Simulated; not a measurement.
Task: Coulomb parameter of the 5f shell of neutral einsteinium in the model configuration [Rn] 5f10 7s2 7p1, as a second difference U = [E(n + 0.25) + E(n - 0.25) - 2 E(n)] / (0.25)^2 with all orbitals relaxed. "Bare": the charge of the atom changes with n. "Screened": the 7p shell takes up the change at fixed total charge, which measures U(5f,5f) + U(7p,7p) - 2 U(5f,7p). Calculated with a radial shooting solver on a logarithmic mesh with Libxc functionals: Dirac Kohn-Sham, PBEsol, spin-unpolarised, spherical densities, point nucleus; open shells are shared between the two j in proportion to 2j + 1. Estimate both.

Result: U(bare) = 11.847 eV, U(screened by 7p) = 6.220 eV, against the Slater integral F0(5f,5f) = 22.111 eV with frozen orbitals. The step up makes a negative ion, whose loosely bound charge lowers the bare value.

Timing: 5 timed runs behind this took 0.26 to 0.28 s of wall time each (median 0.26 s), on one thread (processor not recorded).
